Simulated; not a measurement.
Results of a calculation; reference values are marked as such.
Rb4+, 33 electrons, occupied as [Ar] 3d9.75 4s2 4p3 5p0.25 (fractional occupations, a model configuration).

Level of theory: Dirac Kohn-Sham, PBE, spin-unpolarised, spherical densities, point nucleus; open shells fill j = l - 1/2 first (a radial shooting solver on a logarithmic mesh with Libxc functionals).

Energy parts (Ry):
part                        energy
total                  -5951.32525
kinetic                 6121.69402
electron-nucleus      -14233.36100
Hartree                 2358.19193
exchange-correlation    -197.85019

Orbitals (lengths in bohr, moments of r in powers of bohr; <r^-3> diverges for s and p1/2; r(90%) holds 90 % of the orbital's charge):
orbital  occ.  eigenvalue (Ry)  r(90%)   <1/r>  <r^-3>      <r>
1s1/2       2        -1109.001  0.0721   37.88       -  0.04029
2s1/2       2        -151.9537   0.275   8.504       -   0.1775
2p1/2       2        -138.2362   0.249   8.474       -   0.1522
2p3/2       4        -133.7675   0.255   8.162    1566   0.1563
3s1/2       2        -26.16485   0.755   2.833       -   0.5088
3p1/2       2        -21.24688   0.775   2.722       -   0.5094
3p3/2       4        -20.56971   0.790   2.648   239.8   0.5196
3d3/2       4        -11.96923   0.839   2.422   32.27   0.5169
3d5/2    5.75        -11.85313   0.845   2.402   31.10   0.5205
4s1/2       2         -5.94582    1.95   1.000       -    1.346
4p1/2       2         -4.66503    2.17  0.8987       -    1.480
4p3/2       1         -4.57505    2.20  0.8817   32.10    1.504
5p1/2    0.25         -1.90599    4.69  0.4023       -    3.308
5p3/2       0         -1.88380    4.74  0.3972   7.948    3.346

The highest occupied level is 5p1/2 at -25.932 eV. Summed over all electrons, <r^2> = 20.61 bohr^2, which gives a Langevin (diamagnetic) susceptibility term of -16.3 x 10^-6 cm^3/mol.

Timing: the calculation behind this needed 0.16 s of wall time on one thread (processor not recorded).
